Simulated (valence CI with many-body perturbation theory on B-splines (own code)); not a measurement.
Values are calculated unless marked as measured or tabulated.
# Sensitivity of CI+MBPT for Mt CV

Method: valence CI with perturbative core correlation (CI+MBPT): three valence electrons over a frozen Dirac-Fock core [He], radial functions for each j: 6 s, 6 p, 5 d, 3 f, 1 g, with the one-electron correlation potential Σ1 (screened to all orders), the two-electron term Σ2, the three-electron term Σ3, Breit, model QED; selected single and double excitations, second order for the rest, scaled by the run's own slope (own B-spline code, finite nucleus).

No measured spectrum was set against this ion. As an estimate, large intervals hold to a few tenths of a per cent, small ones and those within an open d or f shell to about a per cent.

The reference run has the lowest level (2s^2 2p1/2) J=1/2 and an ionisation energy of 49351.3 eV. Its largest variational space holds 3064 state functions.

Levels are named by their leading jj configuration (3d3/2^4 stands for four electrons in 3d with j = 3/2), which in mixed levels can hold well under half, so a name can repeat and another be missing. Letters in brackets count levels of one name in rising energy.

| Level | Reference (Ry) | Shift (cm⁻¹) |
| --- | --- | --- |
| (2s 2p1/2^2) J=1/2 | 37.8 | +341 |
| (2s^2 2p3/2) J=3/2 | 722.5 | +485 |
| (2s 2p1/2 2p3/2) J=3/2 [a] | 747.3 | +752 |
| (2s 2p1/2 2p3/2) J=5/2 | 750.0 | +785 |
| (2s 2p1/2 2p3/2) J=3/2 [b] | 760.7 | +781 |
| (2s 2p1/2 2p3/2) J=1/2 | 761.1 | +794 |
| (2p1/2^2 2p3/2) J=3/2 | 798.6 | +955 |
| (2s 2p3/2^2) J=5/2 | 1472.0 | +1208 |
| (2s 2p3/2^2) J=1/2 | 1486.5 | +1217 |
| (2s 2p3/2^2) J=3/2 | 1486.7 | +1221 |
| (2p1/2 2p3/2^2) J=3/2 | 1513.9 | +1359 |
| (2p1/2 2p3/2^2) J=5/2 | 1514.8 | +1359 |

The ionisation energy moves by +0.067 eV.

Question: Which of these changes was made?
A. logarithmic knot step 0.27 → 1.1
B. cutoff of virtual states (hartree) 23762 → 38160
C. correlating orbitals by l 3 3 3 2 1 → 4 4 3 0 0; logarithmic knot step 0.27 → 0.2

Answer: B. cutoff of virtual states (hartree) 23762 → 38160.

Run times: 4 timed runs behind this took 2.9 to 3.8 s of wall time each, on one thread of Arm Neoverse V2. The hosts were shared with other jobs, which can slow a run.
